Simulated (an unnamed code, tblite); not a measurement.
Forces on `C#Cc1ccc(C#Cc2ccccc2)cc1` at its PBE-D4/def2-SVP geometry. The state is a singlet with charge 0.

The xTB rows come from tblite. Single mean-field runs in def2-TZVP are fitted with def2-universal-jkfit.

GFN2-xTB (tblite), largest force 1.92 eV/Å:

```xyz
26
positions Å, forces eV/Å
C     5.557    4.047    0.654   -1.261   -0.917   -0.148
C     4.570    3.328    0.537    1.541    1.122    0.185
C     3.421    2.491    0.402   -0.413   -0.296   -0.059
C     3.523    1.213   -0.204   -0.222    0.193    0.141
C     2.401    0.396   -0.336   -0.143    0.246    0.140
C     1.132    0.825    0.132    0.408    0.292    0.055
C    -0.016   -0.011   -0.003   -1.323   -0.965   -0.155
C    -1.007   -0.734   -0.119    1.309    0.956    0.153
C    -2.157   -1.571   -0.254   -0.394   -0.298   -0.050
C    -2.504   -2.489    0.769   -0.116    0.115   -0.315
C    -3.632   -3.307    0.633    0.101    0.239   -0.258
C    -4.431   -3.228   -0.520    0.287    0.217    0.037
C    -4.096   -2.322   -1.539    0.223   -0.017    0.289
C    -2.970   -1.499   -1.413    0.017   -0.169    0.311
C     1.031    2.104    0.738    0.209   -0.194   -0.140
C     2.153    2.921    0.870    0.138   -0.258   -0.143
H     6.426    4.681    0.758   -0.916   -0.669   -0.110
H     4.502    0.873   -0.570   -0.564    0.184    0.207
H     2.489   -0.594   -0.807   -0.042    0.564    0.264
H    -1.876   -2.548    1.670   -0.368    0.025   -0.514
H    -3.890   -4.015    1.435    0.158    0.432   -0.493
H    -5.317   -3.873   -0.623    0.552    0.401    0.064
H    -4.719   -2.256   -2.444    0.380   -0.040    0.555
H    -2.704   -0.789   -2.209   -0.162   -0.412    0.452
H     0.051    2.445    1.104    0.560   -0.185   -0.205
H     2.064    3.911    1.340    0.040   -0.568   -0.266
```

BLYP-D4/def2-TZVP (unnamed code), largest force 1.04 eV/Å:

```
C -0.585 -0.424 -0.069
C 0.836 0.609 0.102
C -0.044 -0.026 -0.016
C 0.128 -0.066 -0.051
C 0.033 -0.125 -0.069
C 0.039 0.024 0.012
C -0.803 -0.586 -0.095
C 0.809 0.593 0.095
C -0.038 -0.041 -0.009
C 0.076 -0.006 0.127
C -0.024 -0.101 0.122
C -0.141 -0.094 -0.013
C -0.077 0.012 -0.141
C 0.026 0.101 -0.107
C -0.121 0.067 0.049
C -0.031 0.131 0.073
H -0.395 -0.289 -0.048
H -0.347 0.117 0.129
H -0.028 0.351 0.164
H -0.222 0.019 -0.318
H 0.093 0.249 -0.283
H 0.315 0.229 0.037
H 0.220 -0.021 0.319
H -0.095 -0.252 0.280
H 0.347 -0.117 -0.128
H 0.028 -0.351 -0.164
```

PBE0-D4/def2-TZVP (unnamed code), largest force 1.91 eV/Å:

```
C -1.369 -0.995 -0.162
C 1.533 1.116 0.185
C -0.490 -0.351 -0.070
C -0.177 0.167 0.122
C -0.124 0.215 0.120
C 0.492 0.353 0.066
C -1.539 -1.123 -0.181
C 1.538 1.125 0.180
C -0.474 -0.360 -0.060
C -0.098 0.091 -0.249
C 0.056 0.156 -0.187
C 0.215 0.166 0.029
C 0.144 -0.028 0.203
C 0.008 -0.134 0.248
C 0.182 -0.167 -0.124
C 0.125 -0.211 -0.116
H -0.506 -0.370 -0.061
H -0.511 0.176 0.191
H -0.046 0.517 0.244
H -0.324 0.032 -0.470
H 0.141 0.376 -0.425
H 0.471 0.342 0.055
H 0.332 -0.031 0.480
H -0.135 -0.369 0.416
H 0.511 -0.176 -0.190
H 0.046 -0.517 -0.244
```

Wall-clock times with 26 atoms in the input: PBE0-D4/def2-TZVP single point in the unnamed code, 3.7 s on one NVIDIA H100 GPU, with 2 threads; BLYP-D4/def2-TZVP single point in the unnamed code, 4.2 s on one NVIDIA H100 GPU, with 2 threads. They ran on 2 threads of AMD EPYC 7R13, plus one NVIDIA H100 GPU. The times give a sense of scale, and aren't a controlled comparison. The hosts and some GPUs were shared with other jobs. The unnamed code was a development build.
